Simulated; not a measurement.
Valence configurations of Pu+ (all share [Rn]). All-electron calculation, scalar-relativistic Kohn-Sham, PBE, spin-unpolarised, spherical densities, finite nucleus; Fermi nuclear charge, rms radius 5.8948 fm. Program: a radial shooting solver on a logarithmic mesh with Libxc functionals. Energies are relative to 5f6 7s1; eigenvalues in eV.

valence          E (eV)    e(5f)   e(6d)   e(7p)    e(7s)
5f6 7s1           0.000   -8.124       -       -   -8.914
5f5 7s2           0.864  -12.762       -       -  -10.216
5f5.5 6d0.5 7s1   0.940   -9.725  -7.352       -   -9.257
5f6 6d0.5 7s0.5   1.072   -7.591  -6.458       -   -8.643
5f6 7s0.5 7p0.5   1.932   -8.841       -  -5.471   -9.366
5f7               2.064   -4.559       -       -        -
5f6 6d1           2.182   -7.100  -6.137       -        -
5f5 6d1 7s1       2.433  -11.411  -7.896       -   -9.580
5f4.5 6d0.5 7s2   3.200  -14.587  -9.340       -  -10.531
5f4 7s0.5 7p2.5  18.312  -21.445       -  -8.058  -13.372

NIST lists [Rn] 5f6 7s1 as the ground configuration; this level of theory agrees among the configurations tried. The energies are those of spherical spin-averaged densities, not of single terms.

Cost: 10 timed runs behind this took 0.19 to 0.21 s of wall time each (median 0.21 s), on one thread (processor not recorded).
